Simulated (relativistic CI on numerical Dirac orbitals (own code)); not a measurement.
# Slater and spin-orbit integrals, Cf⁷¹⁺

These numbers are calculated, not measured: Dirac-Coulomb-Breit CI, orbitals from a KLI potential per configuration, model QED (radiative potential, 1s self-energy scaled to tabulated hydrogen-like ionisation energies), unscaled Slater integrals (own radial code, finite nucleus).

Slater integrals F^k, G^k are unscaled and averaged over j, outside the closed core [Ne]; ζ comes from projecting the Hamiltonian with its Breit term on Σ l·s of the shell.

- 3s²3p⁶3d⁹: ζ(3d) = 822120 cm⁻¹; <r>(3d) = 0.1227, <r^2>(3d) = 0.01746 (bohr units).
- 3s²3p⁵3d¹⁰: ζ(3p) = 6.9946e+06 cm⁻¹; <r>(3p) = 0.1338, <r^2>(3p) = 0.02092 (bohr units).
- 3s²3p⁶3d⁸4s: F^2(3d,3d) = 833880, F^4(3d,3d) = 538190, ζ(3d) = 830480, G^2(3d,4s) = 96094 cm⁻¹; <r>(3d) = 0.1222, <r^2>(3d) = 0.01732, <r>(4s) = 0.2546, <r^2>(4s) = 0.07328 (bohr units).

Give the Racah parameters of the d shell in 3s²3p⁶3d⁸4s.

B = F²/49 − 5F⁴/441 = 10916 cm⁻¹ and C = 35F⁴/441 = 42713 cm⁻¹.

Averages of the first 10 configurations, taken without configuration mixing, which lowers the lowest level and can move excited configurations by several eV; other configurations of the list can lie among them:

```
Configuration  Parity  States  Average energy above the lowest level (eV)
    3s²3p⁶3d⁹    even      10                                       102.7
   3s²3p⁵3d¹⁰     odd       6                                      1254.1
    3s3p⁶3d¹⁰    even       2                                      2506.2
  3s²3p⁶3d⁸4s    even      90                                      3363.7
  3s²3p⁶3d⁸4p     odd     270                                      3839.0
 3s²3p⁴3d¹⁰4s    even      30                                      5653.5
  3s²3p⁶3d⁸4d    even     450                                      4276.2
  3s²3p⁵3d⁹4s     odd     120                                      4502.8
  3s²3p⁶3d⁸4f     odd     630                                      4556.9
 3s²3p⁴3d¹⁰4p     odd      90                                      6129.7
```

Timing: the run behind this needed 0.49 s (wall time) on one thread (processor not recorded).
